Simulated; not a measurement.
## Nudged elastic band run: CH2AlBrF, charge +1

input.yaml

```yaml
crystal:
  periodic: [false, false, false]
  atoms:
    - { symbol: F, position_ang: [1.790112, 0.596242, 0.369071] }
    - { symbol: C, position_ang: [0.666133, 0.600389, -0.239672] }
    - { symbol: Al, position_ang: [-0.977993, -0.279131, 0.519581] }
    - { symbol: Br, position_ang: [-0.095633, -1.865482, -0.843693] }
    - { symbol: H, position_ang: [0.781708, 0.952334, -1.284066] }
    - { symbol: H, position_ang: [-2.164317, -0.004352, 1.47878] }
total_charge: 1
basis:
  gaussian: { orbitals: def2-SVP }
hamiltonian:
  xc: b3lyp
neb:
  order_check: false
  images: 7
  f_tol: 0.05
  max_iterations: 45
  final_atoms:
    - { symbol: F, position_ang: [0.84389141, 1.46136238, -0.92556583] }
    - { symbol: C, position_ang: [0.77766502, 0.50068123, -0.08556859] }
    - { symbol: Al, position_ang: [-0.97045072, -0.28789029, 0.52556948] }
    - { symbol: Br, position_ang: [-0.33862773, -1.65620513, -1.17095104] }
    - { symbol: H, position_ang: [1.77621064, 0.04921098, 0.08085122] }
    - { symbol: H, position_ang: [-2.08867862, -0.06715918, 1.57566577] }
  initial_path:
    images:
      - { positions_ang: [[1.790112, 0.596242, 0.369071], [0.666133, 0.600389, -0.239672], [-0.977993, -0.279131, 0.519581], [-0.095633, -1.865482, -0.843693], [0.781708, 0.952334, -1.284066], [-2.164317, -0.004352, 1.47878]] }
      - { positions_ang: [[1.75020895, 0.42452709, 0.10240513], [0.66585148, 0.60110886, -0.23358941], [-0.99594781, -0.27858736, 0.5137338], [0.00442329, -1.88940374, -0.69658817], [0.78432425, 1.1298347, -1.09319914], [-2.20885016, 0.01252046, 1.4072388]] }
      - { positions_ang: [[1.7103059, 0.25281218, -0.16426075], [0.66556997, 0.60182871, -0.22750683], [-1.01390262, -0.27804372, 0.5078866], [0.10447958, -1.91332548, -0.54948334], [0.78694049, 1.30733539, -0.90233228], [-2.25338332, 0.02939292, 1.33569759]] }
      - { positions_ang: [[1.67040284, 0.08109726, -0.43092662], [0.66528845, 0.60254857, -0.22142424], [-1.03185743, -0.27750008, 0.5020394], [0.20453587, -1.93724722, -0.40237851], [0.78955674, 1.48483609, -0.71146542], [-2.29791647, 0.04626538, 1.26415639]] }
      - { positions_ang: [[1.63049979, -0.09061765, -0.6975925], [0.66500694, 0.60326842, -0.21534166], [-1.04981224, -0.27695644, 0.4961922], [0.30459216, -1.96116896, -0.25527368], [0.79217298, 1.66233679, -0.52059856], [-2.34244963, 0.06313784, 1.19261519]] }
      - { positions_ang: [[1.43384769, 0.29737736, -0.75458583], [0.69317146, 0.57762162, -0.18289839], [-1.02997186, -0.2796899, 0.50353652], [0.14378719, -1.884928, -0.48419302], [1.0381824, 1.25905534, -0.37023612], [-2.27900688, 0.03056359, 1.28837783]] }
      - { positions_ang: [[1.2371956, 0.68537237, -0.81157916], [0.72133598, 0.55197483, -0.15045512], [-1.01013148, -0.28242337, 0.51088084], [-0.01701778, -1.80868704, -0.71311236], [1.28419181, 0.85577388, -0.21987367], [-2.21556412, -0.00201067, 1.38414048]] }
      - { positions_ang: [[1.0405435, 1.07336738, -0.8685725], [0.7495005, 0.52632803, -0.11801186], [-0.9902911, -0.28515683, 0.51822516], [-0.17782276, -1.73244609, -0.9420317], [1.53020122, 0.45249243, -0.06951123], [-2.15212137, -0.03458492, 1.47990312]] }
      - { positions_ang: [[0.84389141, 1.46136238, -0.92556583], [0.77766502, 0.50068123, -0.08556859], [-0.97045072, -0.28789029, 0.52556948], [-0.33862773, -1.65620513, -1.17095104], [1.77621064, 0.04921098, 0.08085122], [-2.08867862, -0.06715918, 1.57566577]] }
```

Launched with:

```bash
$ dft run input.yaml --threads 1 --pin off --max-ram 2048MiB --backend cpu --events-out ev --progress --plain --runs-dir out
```

Output, in part (warnings, iteration lines, the closing report on the highest movable image, with atoms numbered from 0):

```
NEB end point (image 0): max|allowed force component| = 1.190e-2 eV/Å (the criterion of neb.relax_end_points is 1.000e-2)
NEB end point (image 8): max|allowed force component| = 1.375e-2 eV/Å (the criterion of neb.relax_end_points is 1.000e-2)
NEB iter   1: max|band force component| = 1.674e2 eV/Å  barrier→ = 46.2360 eV  barrier← = 46.2360 eV  Δτ_max = 0.1990 Å  (245 SCF iters)
NEB iter   2: max|band force component| = 6.095e1 eV/Å  barrier→ = 19.2017 eV  barrier← = 19.2017 eV  Δτ_max = 0.1936 Å  (228 SCF iters)
NEB iter   3: max|band force component| = 3.549e1 eV/Å  barrier→ = 10.9378 eV  barrier← = 10.9378 eV  Δτ_max = 0.1988 Å  (224 SCF iters)
NEB iter   4: max|band force component| = 1.770e1 eV/Å  barrier→ = 5.7601 eV  barrier← = 5.7601 eV  Δτ_max = 0.1717 Å  (235 SCF iters)
NEB iter   5: max|band force component| = 8.728e0 eV/Å  barrier→ = 3.5443 eV  barrier← = 3.5444 eV  Δτ_max = 0.1310 Å  (216 SCF iters)
NEB iter   6: max|band force component| = 5.525e0 eV/Å  barrier→ = 2.4498 eV  barrier← = 2.4499 eV  Δτ_max = 0.1296 Å  (214 SCF iters)
NEB iter   7: max|band force component| = 4.540e0 eV/Å  barrier→ = 1.7683 eV  barrier← = 1.7683 eV  Δτ_max = 0.1409 Å  (215 SCF iters)
NEB iter   8: max|band force component| = 4.729e0 eV/Å  barrier→ = 0.9807 eV  barrier← = 0.9808 eV  Δτ_max = 0.0715 Å  (203 SCF iters)
NEB iter   9: max|band force component| = 4.048e0 eV/Å  barrier→ = 0.5433 eV  barrier← = 0.5434 eV  Δτ_max = 0.0719 Å  (199 SCF iters)
NEB iter  10: max|band force component| = 1.238e0 eV/Å  barrier→ = 0.2381 eV  barrier← = 0.2382 eV  Δτ_max = 0.1339 Å  (200 SCF iters)
NEB iter  11: max|band force component| = 8.085e-1 eV/Å  barrier→ = 0.2528 eV  barrier← = 0.2528 eV  Δτ_max = 0.1346 Å  (212 SCF iters)
NEB iter  12: max|band force component| = 1.340e0 eV/Å  barrier→ = 0.2366 eV  barrier← = 0.2367 eV  Δτ_max = 0.0694 Å  (206 SCF iters)
NEB iter  13: max|band force component| = 4.689e-1 eV/Å  barrier→ = 0.2367 eV  barrier← = 0.2368 eV  CI = image 4  Δτ_max = 0.0276 Å  (196 SCF iters)
NEB iter  14: max|band force component| = 2.574e-1 eV/Å  barrier→ = 0.2367 eV  barrier← = 0.2368 eV  CI = image 4  Δτ_max = 0.0137 Å  (181 SCF iters)
NEB iter  15: max|band force component| = 2.600e-1 eV/Å  barrier→ = 0.2367 eV  barrier← = 0.2368 eV  CI = image 4  Δτ_max = 0.0069 Å  (173 SCF iters)
NEB iter  16: max|band force component| = 2.220e-1 eV/Å  barrier→ = 0.2367 eV  barrier← = 0.2368 eV  CI = image 4  Δτ_max = 0.0069 Å  (160 SCF iters)
NEB iter  17: max|band force component| = 1.143e-1 eV/Å  barrier→ = 0.2367 eV  barrier← = 0.2368 eV  CI = image 4  Δτ_max = 0.0068 Å  (163 SCF iters)
NEB iter  18: max|band force component| = 8.001e-2 eV/Å  barrier→ = 0.2367 eV  barrier← = 0.2368 eV  CI = image 4  Δτ_max = 0.0068 Å  (163 SCF iters)
NEB iter  19: max|band force component| = 9.907e-2 eV/Å  barrier→ = 0.2367 eV  barrier← = 0.2368 eV  CI = image 4  Δτ_max = 0.0034 Å  (168 SCF iters)
NEB iter  20: max|band force component| = 4.133e-2 eV/Å  barrier→ = 0.2367 eV  barrier← = 0.2368 eV  CI = image 4  Δτ_max = 0.0000 Å  (350 SCF iters)
Total energy: -80408.87117623 eV, -2954.9715126361 hartree
Atom 0 at     1.709243     0.313897    -0.850324 Å, force     0.000068     0.000143    -0.000004 eV/Å
Atom 1 at     0.665518     0.770519    -0.321162 Å, force    -0.000095     0.000258    -0.000084 eV/Å
Atom 2 at    -0.849375    -0.555477     0.416455 Å, force    -0.000301    -0.000505    -0.000108 eV/Å
Atom 3 at    -0.158425    -2.615855     0.040175 Å, force    -0.000062     0.000379     0.000151 eV/Å
Atom 4 at     0.689711     1.883988    -0.316321 Å, force     0.000237    -0.000217     0.000005 eV/Å
Atom 5 at    -2.056661     0.202927     1.031178 Å, force     0.000154    -0.000057     0.000039 eV/Å
Dipole moment:     0.065002     1.611036    -0.008269 e Å
```

The forces met the threshold. A vibrational analysis at the climbing image gives one clearly imaginary mode, 82i cm⁻¹: a first-order saddle point. Limits of this set-up: the dipole of an ion depends on the origin.

Final band (atoms are numbered from 1 in the order of the input):

```tsv
image	path coordinate (Å)	energy (eV)	dihedral F1–C2–Al3–Br4 (°)
0	0.00	0.000	-95
1	0.62	0.073	-80
2	1.25	0.158	-58
3	1.87	0.215	-30
4	2.50	0.237	0
5	3.12	0.215	30
6	3.74	0.158	58
7	4.36	0.074	80
8	4.99	0.000	95
```

Run time: 8.1 min on 1 thread of Arm Neoverse V1, with other jobs on the host, peak memory 0.19 GiB.
